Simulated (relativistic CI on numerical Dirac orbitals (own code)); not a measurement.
**Pa LXIII: q coefficients and field-shift factors**

Computed by Dirac-Coulomb-Breit CI, separate exchange-only KLI orbitals for each configuration, derivatives by finite differences, unscaled Slater integrals, QED left out (own radial code, finite nucleus).

Configurations in the expansion (outside the closed core [Ar] 3d10): 4s, 4p, 4d, 4f, 5s, 5p, 5d, 5f. Levels of other configurations are missing.

With x = (α/α₀)² − 1 an excitation energy changes as ω = ω₀ + qx; K = 2q/ω₀ is the relative enhancement. Terms are leading LS components, so labels can repeat. The field-shift factor is F = δν/δ⟨r²⟩ for the transition from the lowest level.

Lowest level 4s 2S_1/2.

```tsv
Level	ω₀ (cm⁻¹)	q (cm⁻¹)	K	F (GHz/fm²)
4p 2P°_1/2	1182488	317700	0.537	-12000
4p 2P°_3/2	3637095	3.683e+06	2.03	-13400
4d 2D_3/2	5324168	3.805e+06	1.43	-13400
4d 2D_5/2	5828624	4.334e+06	1.49	-13400
4f 2F°_5/2	7593768	4.316e+06	1.14	-13200
4f 2F°_7/2	7742864	4.46e+06	1.15	-13200
5s 2S_1/2	14283506	2.304e+06	0.323	-6960
5p 2P°_1/2	14862776	2.44e+06	0.328	-12500
5p 2P°_3/2	16031105	4.021e+06	0.502	-13300
5d 2D_3/2	16845250	4.076e+06	0.484	-13200
5d 2D_5/2	17092752	4.336e+06	0.507	-13200
5f 2F°_5/2	17883407	4.326e+06	0.484	-13200
5f 2F°_7/2	17966983	4.408e+06	0.491	-13200
```

At this charge energies of transitions that change n are usually good to better than 1 %, and those within a shell (Δn = 0) to a few per cent.
